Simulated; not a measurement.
Isoelectronic series with 28 electrons, each ion in its NIST ground configuration. Calculated with a radial shooting solver on a logarithmic mesh with Libxc functionals: Dirac Kohn-Sham, LDA (Slater exchange, Perdew-Wang correlation), spin-unpolarised, spherical densities, finite nucleus; open shells fill j = l - 1/2 first; Fermi nuclear charge, rms radius of each element as measured or else 0.836 A^(1/3) + 0.57 fm. Total energies (hartree) and mean radii <r> (bohr):

ion    configuration  E (hartree)   3d5/2   3d3/2
Ni      [Ar] 3d8 4s2  -1518.10291   1.015   1.007
Kr8+       [Ar] 3d10  -2768.42238  0.5424  0.5389
Ru16+      [Ar] 3d10  -4431.80292  0.3746  0.3714
Te24+      [Ar] 3d10  -6522.09989  0.2887  0.2854
Nd32+      [Ar] 3d10   -9059.9820  0.2354  0.2318
Er40+      [Ar] 3d10  -12073.1276  0.1988  0.1949
Os48+      [Ar] 3d10  -15598.5471  0.1721  0.1679
Po56+      [Ar] 3d10  -19685.7981  0.1517  0.1471
U64+       [Ar] 3d10  -24402.0887  0.1355  0.1305
Fm72+      [Ar] 3d10  -29844.5180  0.1224  0.1170
Hs80+      [Ar] 3d10  -36151.6249  0.1116  0.1058

Timing: 11 timed runs behind this took 0.07 to 0.1 s of wall time each (median 0.08 s), on one thread (processor not recorded).
